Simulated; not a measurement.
Reactions of `FC(F)(F)CC(F)(F)F`.

Program: an electronic-structure code. Geometries: PBE0-D4/def2-TZVP. ΔE: electronic, gas phase. CCSD(T)/CBS is the MP2 limit (def2-TZVPP, def2-QZVPP) plus CCSD(T) − MP2 in def2-TZVPP, frozen cores. This one scheme is used for every species. Functionals use def2-TZVPP. def2 core potentials past Kr. For In, Ti outer-core shells are correlated without core-valence functions, which leaves a few kJ/mol of doubt a bond. Scalar relativity is left out up to krypton. One conformer a species, not always the lowest. Close contacts that the SMILES don't draw, and that count in the energies: F···In 2.52 Å in `[F][In]([F])[O]CC(F)(F)F`.

```csv
reaction,MP2/CBS(def2) (kJ/mol),B2PLYP (kJ/mol),PBE0-D4 (kJ/mol),ωB97M-V (kJ/mol),CCSD(T)/CBS(def2) (kJ/mol)
`FC(F)(F)CC(F)(F)F` + `FCF` → `FC(F)C(F)(F)CC(F)(F)F` + H–F,-9,11,7,5,-5
`FC(F)(F)CC(F)(F)F` + `OBCl` → `FC(F)(F)OBCl` + `CC(F)(F)F`,12,5,6,7,10
`FC(F)(F)CC(F)(F)F` + `FCC(F)F` → `FCC(F)(F)C(F)(F)F` + `CC(F)(F)F`,3,4,3,1,2
`FC(F)(F)CC(F)(F)F` + H₂ → `FC(F)F` + `CC(F)(F)F`,-64,-72,-65,-60,-64
`FC(F)(F)CC(F)(F)F` + `[OH][In]([F])[F]` → `[F][In]([F])[O]CC(F)(F)F` + `FC(F)F`,49,47,49,49,45
`FC(F)(F)CC(F)(F)F` + `[OH][Ti]([F])([F])[F]` → `FC(F)(F)C[O][Ti]([F])([F])[F]` + `FC(F)F`,52,43,47,54,49
`FC(F)(F)CC(F)(F)F` + `OC(F)F` → `FC(F)OC(F)(F)F` + `CC(F)(F)F`,22,16,16,15,19
```

Largest T1 diagnostic: 0.023, for `[OH][Ti]([F])([F])[F]`.

Wall times of runs on species here: PBE0-D4/def2-TZVP vibrational analysis (15 runs), 0.15 s to 3.4 min each. They ran on 2 to 4 threads of various AMD EPYC and Arm Neoverse processors (where recorded), plus one NVIDIA H100 GPU for 5 of the runs. Some shared hosts and GPUs; development build.
